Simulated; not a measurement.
All-electron atom: the fermium ion Fm51+ in [Kr] 4d10 4f3 (the NIST ground configuration). All-electron calculation, Dirac Kohn-Sham, relativistic LDA (MacDonald-Vosko exchange, VWN5 correlation), spin-unpolarised, spherical densities, finite nucleus; open shells fill j = l - 1/2 first; Fermi nuclear charge, rms radius 5.89 fm (estimated from 0.836 A^(1/3) + 0.57 fm). Program: a radial shooting solver on a logarithmic mesh with Libxc functionals.

Normalised radial functions P(r) = r R(r) (large component), r in bohr:

r           4d5/2
0.00186    0.0003
0.002097   0.0004
0.002365   0.0006
0.002666   0.0009
0.003006   0.0012
0.003389   0.0017
0.003821   0.0024
0.004309   0.0034
0.004858   0.0047
0.005477   0.0066
0.006176   0.0091
0.006963   0.0126
0.007851   0.0173
0.008852   0.0238
0.009981   0.0325
0.01125    0.0442
0.01269    0.0599
0.01431    0.0806
0.01613    0.1078
0.01819    0.1431
0.0205     0.1883
0.02293    0.2412
0.02586    0.3112
0.02916    0.3968
0.03287    0.4990
0.03706    0.6178
0.04179    0.7512
0.04712    0.8947
0.05312    1.0402
0.0599     1.1755
0.06753    1.2839
0.07614    1.3448
0.08585    1.3354
0.0968     1.2330
0.1091     1.0204
0.1231     0.6899
0.1387     0.2500
0.1564    -0.2715
0.1764    -0.8267
0.1989    -1.3519
0.2242    -1.7780
0.2528    -2.0452
0.2828    -2.1196
0.3188    -2.0105
0.3595    -1.7403
0.4053    -1.3717
0.457     -0.9790
0.5152    -0.6273
0.5809    -0.3570
0.655     -0.1781
0.7385    -0.0768
0.8327    -0.0281
0.9388    -0.0085

4d5/2: eigenvalue -3114.0 eV, 1 radial node at r = 0.147 bohr, <r> = 0.290 bohr, 90 % of the charge inside 0.424 bohr.

The run behind this took 0.1 s (wall time) on one thread (processor not recorded).
